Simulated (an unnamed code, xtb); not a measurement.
# C6H13F: 9 structures ranked

9 gas-phase structures of C6H13F, from a drawn sample of its isomers (lower ones may exist). Each was relaxed with GFN2-xTB; where two conformers were screened, the lower at r2SCAN-D4/def2-SVP is listed:

A. `CC(C)(C)CCF`, a singlet
B. `CC[C@@H](C)[C@@H](C)F`, a singlet
C. `CCC(C)(C)CF`, a singlet
D. `CC(C)C[C@H](C)F`, a singlet
E. `CCCC(C)(C)F`, a singlet
F. `CCC(C)(F)CC`, a singlet
G. `C[C@H](F)C(C)(C)C`, a singlet
H. `CC(C)C(C)(C)F`, a singlet
I. `CCCC[C@H](C)F`, a singlet

Q: Which do you expect lowest at r2SCAN-D4/def2-SVP, and how would the others follow?

A: Calculated order at r2SCAN-D4/def2-SVP: H (0.0), E (0.4), F (0.5), G (2.1), D (3.8), B (4.5), I (4.6), C (7.0), A (7.9) kcal/mol. Less than 1 kcal/mol parts H and E; E and F; D and B; B and I; C and A, so the order within those pairs means little.

Energies above the lowest of each column, in kcal/mol; the last columns are at PBE0-D3(BJ)/def2-SVP geometries and were run for some of them only (a dash: not run or not comparable):

```json
{"structure": "H", "GFN2-xTB": "0.0", "HF/STO-3G": "2.0", "r2SCAN-D4/def2-SVP": "0.0", "PBE0-D3(BJ)/def2-SVP": "0.0", "CCSD(T)/def2-SVP + ΔMP2/def2-TZVPP": "0.0"}
{"structure": "E", "GFN2-xTB": "0.1", "HF/STO-3G": "0.0", "r2SCAN-D4/def2-SVP": "0.4", "PBE0-D3(BJ)/def2-SVP": "0.2", "CCSD(T)/def2-SVP + ΔMP2/def2-TZVPP": "0.6"}
{"structure": "F", "GFN2-xTB": "1.1", "HF/STO-3G": "1.8", "r2SCAN-D4/def2-SVP": "0.5", "PBE0-D3(BJ)/def2-SVP": "0.3", "CCSD(T)/def2-SVP + ΔMP2/def2-TZVPP": "0.9"}
{"structure": "G", "GFN2-xTB": "0.3", "HF/STO-3G": "3.2", "r2SCAN-D4/def2-SVP": "2.1", "PBE0-D3(BJ)/def2-SVP": "1.9", "CCSD(T)/def2-SVP + ΔMP2/def2-TZVPP": "1.4"}
{"structure": "D", "GFN2-xTB": "1.4", "HF/STO-3G": "2.0", "r2SCAN-D4/def2-SVP": "3.8", "PBE0-D3(BJ)/def2-SVP": "2.7", "CCSD(T)/def2-SVP + ΔMP2/def2-TZVPP": "3.2"}
{"structure": "B", "GFN2-xTB": "2.6", "HF/STO-3G": "3.3", "r2SCAN-D4/def2-SVP": "4.5", "PBE0-D3(BJ)/def2-SVP": "3.5", "CCSD(T)/def2-SVP + ΔMP2/def2-TZVPP": "–"}
{"structure": "I", "GFN2-xTB": "2.3", "HF/STO-3G": "1.0", "r2SCAN-D4/def2-SVP": "4.6", "PBE0-D3(BJ)/def2-SVP": "–", "CCSD(T)/def2-SVP + ΔMP2/def2-TZVPP": "–"}
{"structure": "C", "GFN2-xTB": "2.7", "HF/STO-3G": "5.6", "r2SCAN-D4/def2-SVP": "7.0", "PBE0-D3(BJ)/def2-SVP": "–", "CCSD(T)/def2-SVP + ΔMP2/def2-TZVPP": "–"}
{"structure": "A", "GFN2-xTB": "2.6", "HF/STO-3G": "6.3", "r2SCAN-D4/def2-SVP": "7.9", "PBE0-D3(BJ)/def2-SVP": "–", "CCSD(T)/def2-SVP + ΔMP2/def2-TZVPP": "–"}
```

CCSD(T)/def2-SVP + ΔMP2/def2-TZVPP has E and F and H within 1 kcal/mol of each other at the bottom, and every level picks one of them. Flexible structures stand in one conformer each, not always the lowest. Frequencies (GFN2-xTB) were run for D, E, F, G, H alone. ΔMP2 is the change of the MP2 energy from the smaller to the larger basis.

Over these structures GFN2-xTB departs from r2SCAN-D4/def2-SVP by 1.4 kcal/mol on average once a common shift is removed. The r2SCAN-D4/def2-SVP energy: about 2.3 s on a shared host (unnamed code).

Hardware used for the timed runs behind this: 4 threads of Arm Neoverse V1. The machines were shared with other jobs. The unnamed code was a development build.
